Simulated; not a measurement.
`CN(C)[Si]N` from Hartree–Fock to CCSD(T)

Cartesian coordinates in Å:
```
C 0.319 -1.159 0.092
N -0.393 0.083 -0.060
C -1.776 -0.117 -0.432
Si 0.159 1.708 0.107
N 1.835 1.508 0.429
H 0.428 -1.685 -0.866
H 1.314 -1.003 0.508
H -0.216 -1.832 0.775
H -2.280 0.848 -0.529
H -1.863 -0.643 -1.392
H -2.311 -0.708 0.323
H 2.393 0.669 0.446
H 2.393 2.329 0.599
```

Total charge 0; spin multiplicity 1. Geometry: relaxed with PBE0-D4/def2-TZVP. It is one conformer, not always the lowest. Frozen core, restricted reference. CBS rows extrapolate triple and quadruple zeta; past MP2 they add the triple-zeta difference.

```json
{"basis": "def2-SVP", "HF (Eh)": "?", "MP2 corr.": "-0.71236", "CCSD corr.": "-0.77029", "(T)": "-0.02333", "CCSD(T) total": "?"}
{"basis": "def2-TZVPP", "HF (Eh)": "?", "MP2 corr.": "-0.88457", "CCSD corr.": "-0.93007", "(T)": "-0.03853", "CCSD(T) total": "?"}
{"basis": "def2-QZVPP", "HF (Eh)": "-478.34731", "MP2 corr.": "-0.94457", "CCSD corr.": "–", "(T)": "–", "CCSD(T) total": "–"}
{"basis": "CBS(def2)", "HF (Eh)": "?", "MP2 corr.": "-0.98901", "CCSD corr.": "?", "(T)": "as TZ", "CCSD(T) total": "?"}
```

Task: Fill in the withheld values. (Best estimate.)

Result: Computed: def2-SVP HF (Eh): -478.00621; def2-SVP CCSD(T) total: -478.79983; def2-TZVPP HF (Eh): -478.32882; def2-TZVPP CCSD(T) total: -479.29742; CBS(def2) HF (Eh): -478.34985; CBS(def2) CCSD corr.: -1.03451; CBS(def2) CCSD(T) total: -479.42289.

Wall times of runs on this molecule (13 atoms): PBE0-D4/def2-SVP single point, 1.1 s; PBE0-D4/def2-TZVPP single point, 4 s; PBE0-D4/def2-QZVPP single point, 11 s; MP2/def2-QZVPP single point, 35 s; PBE0-D4/def2-TZVP vibrational analysis, 3.4 min; CCSD(T)/def2-TZVPP single point, 4.5 min. They ran on 4 threads of Arm Neoverse V1. The hosts were shared, and the program was a development build.
